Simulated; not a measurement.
No XXII, configuration [Hg] 5f1. Calculated with a radial shooting solver on a logarithmic mesh with Libxc functionals: scalar-relativistic Kohn-Sham, PBEsol, spin-polarised, spherical densities, finite nucleus; open shells are filled with parallel spins first (spin-orbit coupling, left out, can overturn this in heavy ions); Fermi nuclear charge, rms radius 5.9 fm (estimated from 0.836 A^(1/3) + 0.57 fm).

Unscreened Slater integrals over Kohn-Sham orbitals (hartree). They are taken over the spin-up orbitals.

| integral | value |
|---|---|
| F0(5f,5f) | 1.2003 |
| F2(5f,5f) | 0.62681 |
| F4(5f,5f) | 0.42594 |
| F6(5f,5f) | 0.32009 |
| F0(5f,6s) | 1.0146 |
| G3(5f,6s) | 0.24138 |
| F0(5f,5d) | 1.2672 |
| F2(5f,5d) | 0.65777 |
| F4(5f,5d) | 0.44663 |
| G1(5f,5d) | 0.81669 |
| G3(5f,5d) | 0.52092 |
| G5(5f,5d) | 0.37899 |
| F0(5f,5p) | 1.3184 |
| F2(5f,5p) | 0.66553 |
| G2(5f,5p) | 0.60976 |
| G4(5f,5p) | 0.42286 |
| F0(6s,6s) | 0.91694 |
| F0(6s,5d) | 1.0488 |
| G2(6s,5d) | 0.18414 |
| F0(6s,5p) | 1.0736 |
| G1(6s,5p) | 0.11677 |
| F0(5d,5d) | 1.3506 |
| F2(5d,5d) | 0.71800 |
| F4(5d,5d) | 0.49530 |
| F0(5d,5p) | 1.4151 |
| F2(5d,5p) | 0.74782 |
| G1(5d,5p) | 0.94054 |
| G3(5d,5p) | 0.59844 |
| F0(5p,5p) | 1.4939 |
| F2(5p,5p) | 0.80485 |

Derived for the open shells (J is the average intra-shell exchange parameter used in DFT+U). 5f: F4/F2 = 0.680, F6/F2 = 0.511, J = (286 F2 + 195 F4 + 250 F6)/6435 = 0.05320 hartree.

The run behind this needed 0.49 s of wall time on one thread (processor not recorded).
